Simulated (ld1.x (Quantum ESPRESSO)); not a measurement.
Values are calculated unless marked as measured or tabulated.
Hardness and transferability of assorted potentials

Generated with ld1.x 7.5 (TM, RRKJ, ultrasoft, PAW), atompaw 4.2 or ONCVPSP 4.0.1. The cutoff is in Ry: for ld1.x and atompaw files where the sum of valence levels is converged to 10 mRy in a Bessel basis, for ONCV files where the hardest occupied wave has 1 mHa per electron of residual kinetic energy. The error is the largest all-electron minus pseudo excitation energy over each file’s own test configurations (ionisations up to +4, promotions, holes and added fractions of an electron), all of which were solved. The labels leave out finer settings (local radius, basis sizes, second energies), which also bear on the numbers. Spin-polarised tests are not counted. The rows are a selection from randomly drawn settings: files with unsolved tests, undetermined cutoffs or missed reference levels are left out.

A true bound ghost makes a file unfit for plane-wave use even where its test errors are small: the radial tests pick states by their node count and pass the ghost by.

```csv
element,potential,cutoff (Ry),largest error (meV),bound ghosts
C,"PAW, PBEsol, non-relativistic, rc 1.20/2.10/1.65 (spd), local smoothed, core correction yes, reference 2s2 2p2",15,-26,none
Ca,"RRKJ, LDA (PZ), scalar-relativistic, rc 2.60/3.05/2.35 (spd), local s, core correction yes, reference 3d0.5 4s1.5 4p0",21,-72,none
Sn,"TM, PBE, scalar-relativistic, rc 2.15/2.65/2.15 (spd), local p, core correction no, reference 5s2 5p2",18,+168,d
Np,"ultrasoft, PBE, scalar-relativistic, rc 2.50/2.85/3.00/1.15 (spdf), local smoothed, core correction yes, reference 5f4 6s2 6p6 6d1 7s2 7p0",100,-31,none
```

(1) Fill in the row for Tc: RRKJ, revPBE, scalar-relativistic, rc 2.60/3.95/2.00/3.20 (spdf), local s, core correction yes, reference 4d6 5s1 5p0.

## Answers

(1) cutoff 35 Ry, largest error -1736 meV, bound ghosts: none.

Time and hardware: 5 timed runs behind this needed 0.95 to 3.7 s of wall time each (median 1.2 s), on one thread (processor not recorded).
